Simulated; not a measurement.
One change: `C[SiH2]N[SiH2]F` becomes `B[SiH2]N[SiH2]F`.

PBE0-D4/def2-TZVP geometries, multiplicity 1. Each molecule was computed in one conformer, which needn't be the lowest.

```
                                          property  `C[SiH2]N[SiH2]F`
  size of the dipole moment (B3LYP/def2-TZVPP) / D               1.77
               LUMO energy (B3LYP/def2-TZVPP) / eV               0.10
size of the dipole moment (ωB97M-V/def2-TZVPP) / D               1.76
                 HOMO energy (PBE/def2-TZVPP) / eV              -6.58
                 LUMO energy (PBE/def2-TZVPP) / eV              -0.50
             HOMO energy (ωB97M-V/def2-TZVPP) / eV             -10.24
```

**Question.** What does the change do to each property? (An estimate is asked.)

**Answer.** The calculation gave: 
```csv
property,`B[SiH2]N[SiH2]F`,shift
size of the dipole moment (B3LYP/def2-TZVPP) / D,2.45,0.68
LUMO energy (B3LYP/def2-TZVPP) / eV,-1.41,-1.51
size of the dipole moment (ωB97M-V/def2-TZVPP) / D,2.46,0.70
HOMO energy (PBE/def2-TZVPP) / eV,-6.45,0.13
LUMO energy (PBE/def2-TZVPP) / eV,-2.25,-1.75
HOMO energy (ωB97M-V/def2-TZVPP) / eV,-10.03,0.21
```

With PBE0 the HOMO rises by 0.17 eV and the LUMO falls by 1.57 eV, so the gap narrows by about 1.74 eV. PBE moves the HOMO by 0.13 eV and ωB97M-V by 0.21 eV. Dipoles are sizes alone; their direction can turn.

B3LYP here is the variant with VWN-RPA as its local correlation; programs differ in this.

Positive LUMOs are unbound, so they and the gaps depend on the basis.

Wall times of runs on species here (12 to 13 atoms): PBE0-D4/def2-TZVPP single point (2 runs), 3.5 to 3.9 s each; B97M-V/def2-TZVPP single point, 12 s; wB97M-V/def2-TZVPP single point (2 runs), 14 to 16 s each; PBE0-D4/def2-TZVP relaxation (2 runs), 47 to 66 s each; PBE0-D4/def2-TZVP vibrational analysis, 2.9 min. They ran on 4 threads of Arm Neoverse V1 (where recorded). Some hosts were shared, and the program was a development build.
